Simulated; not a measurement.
An input meant for (H3Ge)2NH (Ge2NH7) (charge 0, singlet).

```yaml
crystal:
  periodic: [true, true, true]
  atoms:
    - {symbol: Ge, position_ang: [-0.333242, 1.095011, 1.179542]}
    - {symbol: H, position_ang: [0.633299, 2.027262, 1.935984]}
    - {symbol: H, position_ang: [-1.174724, 1.883526, 0.161432]}
    - {symbol: H, position_ang: [-1.279544, 0.423795, 2.204453]}
    - {symbol: N, position_ang: [0.662235, -0.109976, 0.218166]}
    - {symbol: Ge, position_ang: [0.127579, -1.014874, -1.286113]}
    - {symbol: H, position_ang: [1.387083, -1.430618, -2.071744]}
    - {symbol: H, position_ang: [-0.736079, -0.039936, -2.105064]}
    - {symbol: H, position_ang: [-0.703517, -2.283110, -0.972660]}
    - {symbol: H, position_ang: [1.416899, -0.551079, 0.735994]}
basis:
  gaussian: {orbitals: 6-31G}
hamiltonian: {xc: {name: B3LYP5}}
scf: {omitted_lower_state_checks: [starts]}
output: {forces: true}
```

```sh
$ dft run in.yaml --threads 4 --pin off --events-out ev --progress --plain --max-ram 3916MiB
```

Output, abridged:

```
Error: YAML parse error: error: line 2 column 3: crystal: missing field `lattice` (a structure is typed as `lattice` and `atoms`, a molecule's as `atoms` in Å alone, or read from a run's directory, `checkpoint`)
 --> <input>:2:3
1 | crystal:
2 |   periodic: [true, true, true]
3 |   atoms:
4 |     - {symbol: Ge, position_ang: [-0.333242, 1.095011, 1.179542]}
```

What is wrong with this run?

The species is marked periodic without a cell. The input was rejected before any iteration.

Cost: the calculation behind this (10 atoms in its input) lasted 0.05 s of wall time on 4 threads of Intel Xeon at 2.5 GHz. The host was shared, so the time is rough. The program was a development build.
